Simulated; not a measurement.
Input:

Input:
```yaml
crystal:
  periodic: [false, false, false]
  atoms:
    - {symbol: In, position_ang: [0.00000000, 0.00000000, 0.00000000]}
    - {symbol: Br, position_ang: [-0.00000000, -0.00000000, -2.36845066]}
    - {symbol: Br, position_ang: [0.00000000, 0.00000000, 2.36845066]}
basis:
  gaussian:
    orbitals: def2-TZVPD
hamiltonian:
  xc: {name: PBE}
total_charge: 2
magnetization: {spin_polarized: true, initial_magnetization: 1}
```

### Question
What final total energy does it print?

### Answer
-5336.90913 Eh (PBE/def2-TZVPD). The basis has 170 functions.

This state (charge 2, doublet) is run at the relaxed geometry of the species with charge 1 and multiplicity 1.
